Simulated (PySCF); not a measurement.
Job file and geometry (Å, from PBE0-D3(BJ)/def2-TZVP) of an NMR shielding run on SMILES [CH3][GeH]([CH3])[CH3], C₃H₁₀Ge, GIAO wB97X-D/pcSseg-2 NMR shielding, non-relativistic, gas phase in PySCF 2.14.0, density-fitted response routines; density fitting, a coarse starting grid and PySCF grid level 2 are the driver's defaults:

```
$ OMP_NUM_THREADS=1 python probes_run.py task.json out

{"job": {"kind": "nmr", "xc": "wB97X-D", "basis": "pcSseg-2", "pop": false}, "charge": 0, "multiplicity": 1}
C     -0.153906     1.754858    -0.573727
Ge     0.122129     0.132841     0.485288
C      1.584894    -0.918774    -0.278236
C     -1.519060    -0.931256     0.513330
H      0.748307     2.368417    -0.582814
H     -0.403411     1.493497    -1.604051
H     -0.970958     2.349478    -0.161976
H      0.491569     0.532341     1.934165
H      1.753283    -1.826452     0.303460
H      1.348337    -1.205558    -1.304770
H      2.509601    -0.339394    -0.286783
H     -1.796462    -1.222054    -0.502018
H     -2.343870    -0.361775     0.944727
H     -1.381209    -1.838124     1.104526
```

Q: Write the output of this run.

A: 
```
coarse grid: 47680 points
cycle   1  E = -2197.4163387458  dE = -6.947e-01  |g| = 1.010e+00  |ddm| = 2.313e+00
cycle   2  E = -2197.4150796910  dE =  1.259e-03  |g| = 1.020e+00  |ddm| = 5.076e-01
cycle   3  E = -2197.4808819617  dE = -6.580e-02  |g| = 9.772e-02  |ddm| = 2.606e-01
cycle   4  E = -2197.4813693118  dE = -4.874e-04  |g| = 2.586e-02  |ddm| = 3.371e-02
cycle   5  E = -2197.4815268989  dE = -1.576e-04  |g| = 2.614e-03  |ddm| = 1.639e-02
cycle   6  E = -2197.4815299690  dE = -3.070e-06  |g| = 4.583e-04  |ddm| = 4.902e-03
final grid: 100384 points
cycle   7  E = -2197.4808581084  dE = -2.950e-06  |g| = 5.207e-04  |ddm| = 4.293e-03
cycle   8  E = -2197.4808581572  dE = -4.880e-08  |g| = 2.635e-04  |ddm| = 5.059e-04
cycle   9  E = -2197.4808581695  dE = -1.233e-08  |g| = 8.672e-05  |ddm| = 1.654e-04
cycle  10  E = -2197.4808581709  dE = -1.399e-09  |g| = 2.608e-05  |ddm| = 6.041e-05
cycle  11  E = -2197.4808581710  dE = -1.100e-10  |g| = 8.157e-06  |ddm| = 1.754e-05
converged SCF energy = -2197.4808581710

GIAO shielding tensors (ppm)
atom      isotropic    diamagn.    paramagn.     s11        s22        s33       span
  0 C      189.028     241.203     -52.175    185.344    187.990    193.751      8.407
  1 Ge    1388.746    2758.822   -1370.076   1321.836   1421.917   1422.485    100.649
  2 C      189.034     241.189     -52.155    185.385    187.984    193.734      8.349
  3 C      189.029     241.169     -52.139    185.206    188.092    193.790      8.584
  4 H       31.450      29.867       1.583     26.252     28.520     39.578     13.326
  5 H       31.628      30.749       0.879     26.909     29.156     38.820     11.911
  6 H       31.458      29.877       1.581     26.247     28.557     39.570     13.323
  7 H       27.259      30.852      -3.593     21.740     21.751     38.285     16.544
  8 H       31.457      29.873       1.583     26.252     28.541     39.577     13.325
  9 H       31.628      30.741       0.887     26.910     29.148     38.826     11.916
 10 H       31.452      29.872       1.580     26.246     28.540     39.569     13.323
 11 H       31.624      30.740       0.883     26.904     29.153     38.815     11.911
 12 H       31.454      29.862       1.593     26.253     28.527     39.583     13.330
 13 H       31.454      29.864       1.590     26.246     28.540     39.576     13.330
```

Q: Turn these shieldings into chemical shifts. δ = σ(ref) − σ, references computed at the same level: 13C (σref 186.29) and 1H (σref 31.63) against TMS; 73Ge (σref 1330.46) vs GeMe4.

A: Averaging equivalent atoms: C 0/2/3: -2.7; Ge 1: -58; H 7: 4.38; H 4/5/6/8/9/10/11/12/13: 0.12 ppm. 

Relativistic effects, spin–orbit coupling among them, are left out; they matter for Ge and for the light atoms bonded to it.

Size and cost of the density-fitted run: 311 basis functions, 65 s wall time on 1 thread of an Intel Xeon Platinum 8488C, shared host; peak memory 1.4 GiB.
